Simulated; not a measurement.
Values are calculated unless marked as measured or tabulated.
Task: Ionisation of the seaborgium ion Sg+, [Rn] 5f14 6d3 7s2, to [Rn] 5f14 6d3 7s1 as the strength of local exchange is varied. Code: a radial shooting solver on a logarithmic mesh with Libxc functionals. Model: Dirac Kohn-Sham, Slater X-alpha exchange (alpha = 2/3 is LDA exchange), no correlation, spin-unpolarised, spherical densities, finite nucleus; open shells are shared between the two j in proportion to 2j + 1; Fermi nuclear charge, rms radius 5.97 fm (estimated from 0.836 A^(1/3) + 0.57 fm).

| alpha | E(Sg+) (hartree) | exchange (hartree) | IE (eV) | -e of the level emptied (eV) | <r> of it (bohr) |
|---|---|---|---|---|---|
| 0.667 | -40714.5144 | -597.5004 | 17.066 | 13.315 (7s1/2) | 2.816 |
| 0.732 | -40772.7851 | -656.7081 | 17.652 | 13.871 (7s1/2) | 2.784 |
| 0.774 | -40810.4832 | -695.0578 | 18.036 | 14.236 (7s1/2) | 2.763 |
| 0.943 | -40962.5406 | -850.1019 | 19.625 | 15.757 (7s1/2) | 2.683 |
| 1.029 | -41040.1445 | -929.4502 | 20.460 | 16.561 (7s1/2) | 2.644 |
| x | -41053.6956 | -943.3211 | 20.607 | 16.704 (7s1/2) | 2.637 |

Which alpha was used in the last row?

Result: alpha = 1.044. NIST Atomic Spectra Database: 17.1 +/- 0.5 eV (semi-empirical). The Delta-SCF value meets it near alpha = 0.67. Spin polarisation and multiplet splitting are left out, so open shells lie too high by an amount that depends on their filling. Sharing an open shell by 2j + 1 raises it above the true ground level by a part of the spin-orbit splitting, which enters the differences from NIST.

Beside tabulated values, note that spin-unpolarised runs miss the spin-polarisation part of the exchange energy of open shells.

Time and hardware: 12 timed runs behind this needed 0.18 to 0.19 s of wall time each (median 0.18 s), on one thread (processor not recorded).
